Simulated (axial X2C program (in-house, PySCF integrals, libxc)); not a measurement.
AtCl⁺ along the bond: PBE0, with spin–orbit coupling

Computed with an in-house all-electron X2C program for linear molecules (integrals from PySCF). Two-component (2c) means X2C with spin–orbit coupling and atomic mean-field two-electron Coulomb and Gaunt terms. Basis: At dyall-cv3z [12s14p10d5f1g], Cl dyall-av3z [9s8p3d2f] (cores contracted in-house); Gaussian nuclei, density fitting, unrestricted open shells. Masses: At 209.987 u, Cl 34.969 u.

State: Ω = 3/2 (⟨Sz⟩ = 0.53, ⟨Lz⟩ = 0.97 at PBE0). Dipoles are positive if Cl is the positive end and refer to the centre of mass.

```csv
R (Å),μ (D),HOMO (eV),LUMO (eV)
2.068,-0.220,-13.47,-10.81
2.163,-0.515,-13.63,-10.97
2.234,-0.722,-13.74,-11.08
2.306,-0.917,-13.84,-11.19
2.377,-1.097,-13.93,-11.28
2.460,-1.290,-14.03,-11.39
2.543,-1.462,-14.11,-11.48
2.650,-1.653,-14.19,-11.58
2.781,-1.840,-14.25,-11.67
2.971,-1.942,-14.16,-11.74
```

Q: The minimum lies at 2.374 Å. What is the dipole moment there?

A: At PBE0, 2c, with the sign and origin stated: μ = -1.09 D.

Occupations by symmetry block were frozen at the best pattern of an incomplete PBE0 search. Density functionals use the spin component along the axis (collinear). Without a current term, density functionals place determinants with orbital angular momentum somewhat too high.

The calculation behind this (2 atoms in its input) needed 21 s of wall time on one thread of Arm Neoverse V1. The host was shared with other jobs.
